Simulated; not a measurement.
`BN(B)C` + `C=C[SiH2]N` → `BN[SiH2]C=C` + `BNC`  (ligand exchange at a B–N bond)

Program: an electronic-structure code. Geometries: PBE0-D4/def2-TZVP. ΔE: electronic, gas phase. CCSD(T)/CBS is the MP2 limit (def2-TZVPP, def2-QZVPP) plus CCSD(T) − MP2 in def2-TZVPP, frozen cores. This one scheme is used for every species. Functionals use def2-TZVPP. Each species was taken in one conformer, which may not be the lowest.

```tsv
level	ΔE (kJ/mol)	difference from CCSD(T)/CBS
PBE-D4	-52.6	-7.8
BLYP-D4	-50.8	-6.0
B97M-V	-48.4	-3.6
BHLYP-D4	-44.9	-0.1
ωB97M-V	-46.1	-1.3
B2PLYP	-48.1	-3.3
r2SCAN	-48.7	-3.9
r2SCAN0	-46.6	-1.8
CAM-B3LYP	-48.8	-4.0
RPA@PBE/def2-TZVPP	-46.8	-2.0
HF/def2-SVP	-46.6	-1.8
CCSD(T)/def2-SVP	-58.9	-14.1
HF/def2-QZVPP	-40.2	4.6
SCS-MP2/def2-QZVPP	-43.3	1.5
MP2/CBS(def2)	-42.4	2.4
CCSD/CBS(def2)	-43.7	1.1
CCSD(T)/CBS	-44.8	0
```

Largest T1 diagnostic among the species: 0.012.

From PBE to PBE0 (25 % exact exchange), in def2-TZVPP and without D4, ΔE moves by +4.1 kJ/mol. In def2-TZVPP, CCSD(T) changes the Hartree–Fock value by −6.0 kJ/mol (the triples alone add −1.0 kJ/mol) and MP2 changes it by −3.6 kJ/mol. At CCSD(T), def2-SVP lies −14.1 kJ/mol from the extrapolated value and def2-TZVPP −1.8 kJ/mol.

CCSD(T)/CBS has its own doubt, a few kJ/mol and more with outer-core shells, so smaller differences from it don't rank the levels.

Wall times of runs on species here (9 to 13 atoms): BLYP-D4/def2-TZVPP single point (4 runs), 0.75 to 4.4 s each; PBE0-D4/def2-TZVP vibrational analysis (4 runs), 28 s to 5.3 min each. They ran on 2 to 4 threads of AMD EPYC 7R13 or Arm Neoverse V2 (where recorded). Some hosts were shared, and the program was a development build.
